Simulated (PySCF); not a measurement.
Method: PySCF 2.14.0 with B3LYP-D3(BJ)/def2-TZVP // B3LYP-D3(BJ)/def2-SVP. All species are isolated molecules in the gas phase. One relaxed conformer stands for a flexible species; it need not be the lowest. B3LYP has the VWN-RPA correlation part, as in Gaussian. Excitations are Tamm–Dancoff values on a coarser integration grid. The basis has no diffuse functions, so Rydberg states are missing or too high.

Reference species: [Al(H)3(N(CH3)3)] (neutral, multiplicity 1).

```
Property              Result
-------------------  -------
T1 excitation (TDA)  6.08 eV
S1 excitation (TDA)  6.42 eV
```

Changed species: [Al(H)3(H2O)] (adduct with H2O; the reference has adduct with N(CH3)3).

**Question.** What does the change do to the T1 excitation (TDA) and S1 excitation (TDA)?

**Answer.** the T1 excitation (TDA) falls by 0.95 eV, to 5.13 eV; the S1 excitation (TDA) decreases by 1.09 eV, to 5.33 eV.
